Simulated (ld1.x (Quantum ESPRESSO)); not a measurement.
**Logarithmic derivatives: Tc, TM**

technetium (Tc), norm-conserving Troullier–Martins (Kleinman–Bylander form), made with ld1.x (Quantum ESPRESSO) 7.5 (PBE, scalar-relativistic). Core [Kr], reference 4d5 5s2 5p0. Waves: 5p (bound, empty): rc 3.90 bohr; 4d (bound): rc 2.20 bohr; 5s (bound): rc 2.75 bohr. Local part: the s channel. Core correction: a·sin(br)/r model core inside 1.65 bohr.

The phase is arctan(r·u′/u) with u = r·R(r), unwrapped; energies in Ry, scanned from -2 to 5 Ry. A pole is an energy at which the radial function vanishes at the test radius. The pseudo phase is shifted by a multiple of π to meet the all-electron one at the reference energy, and phase errors are pseudo minus all-electron; the curves can meet again beyond the range given. Levels narrower than the energy grid can be missing from the lists of poles.

```json
{"channel": "s", "radius (bohr)": "4.24", "reference energy (Ry)": "-0.37", "poles, all-electron": "-0.06, 2.79", "poles, pseudo": "-0.06, 2.49", "unbroken range about the reference energy with phases within 0.05 rad": "below 0.8", "phase error 1 Ry above the reference energy (rad)": "-0.015"}
{"channel": "p", "radius (bohr)": "4.24", "reference energy (Ry)": "-0.10", "poles, all-electron": "0.50, 3.50", "poles, pseudo": "0.49, 3.18", "unbroken range about the reference energy with phases within 0.05 rad": "below 1.3", "phase error 1 Ry above the reference energy (rad)": "-0.013"}
{"channel": "d", "radius (bohr)": "4.24", "reference energy (Ry)": "-0.49", "poles, all-electron": "-0.46, 1.59, 4.84", "poles, pseudo": "-0.46, 1.77", "unbroken range about the reference energy with phases within 0.05 rad": "below 0.3", "phase error 1 Ry above the reference energy (rad)": "+0.174"}
```

Phases in the s channel:

```json
{"E (Ry)": "-2.00", "all-electron": "1.383", "pseudo": "1.383"}
{"E (Ry)": "-1.76", "all-electron": "1.367", "pseudo": "1.366"}
{"E (Ry)": "-1.52", "all-electron": "1.343", "pseudo": "1.343"}
{"E (Ry)": "-1.28", "all-electron": "1.310", "pseudo": "1.309"}
{"E (Ry)": "-1.04", "all-electron": "1.252", "pseudo": "1.252"}
{"E (Ry)": "-0.80", "all-electron": "1.125", "pseudo": "1.125"}
{"E (Ry)": "-0.56", "all-electron": "0.563", "pseudo": "0.561"}
{"E (Ry)": "-0.32", "all-electron": "-1.220", "pseudo": "-1.220"}
{"E (Ry)": "-0.08", "all-electron": "-1.556", "pseudo": "-1.557"}
{"E (Ry)": "0.16", "all-electron": "-1.675", "pseudo": "-1.678"}
{"E (Ry)": "0.40", "all-electron": "-1.766", "pseudo": "-1.772"}
{"E (Ry)": "0.64", "all-electron": "-1.880", "pseudo": "-1.896"}
{"E (Ry)": "0.88", "all-electron": "-2.101", "pseudo": "-2.161"}
{"E (Ry)": "1.12", "all-electron": "-2.794", "pseudo": "-3.089"}
{"E (Ry)": "1.36", "all-electron": "-3.975", "pseudo": "-4.152"}
{"E (Ry)": "1.60", "all-electron": "-4.377", "pseudo": "-4.452"}
{"E (Ry)": "1.84", "all-electron": "-4.524", "pseudo": "-4.571"}
{"E (Ry)": "2.08", "all-electron": "-4.600", "pseudo": "-4.638"}
{"E (Ry)": "2.32", "all-electron": "-4.649", "pseudo": "-4.685"}
{"E (Ry)": "2.56", "all-electron": "-4.685", "pseudo": "-4.723"}
{"E (Ry)": "2.80", "all-electron": "-4.714", "pseudo": "-4.759"}
{"E (Ry)": "3.04", "all-electron": "-4.740", "pseudo": "-4.800"}
{"E (Ry)": "3.28", "all-electron": "-4.766", "pseudo": "-4.855"}
{"E (Ry)": "3.52", "all-electron": "-4.795", "pseudo": "-4.956"}
{"E (Ry)": "3.76", "all-electron": "-4.829", "pseudo": "-5.261"}
{"E (Ry)": "4.00", "all-electron": "-4.877", "pseudo": "-6.856"}
{"E (Ry)": "4.24", "all-electron": "-4.954", "pseudo": "-7.546"}
{"E (Ry)": "4.48", "all-electron": "-5.119", "pseudo": "-7.696"}
{"E (Ry)": "4.72", "all-electron": "-5.681", "pseudo": "-7.762"}
{"E (Ry)": "4.96", "all-electron": "-7.048", "pseudo": "-7.802"}
```

Timing: the calculation behind this took 1.7 s on one thread (processor not recorded).
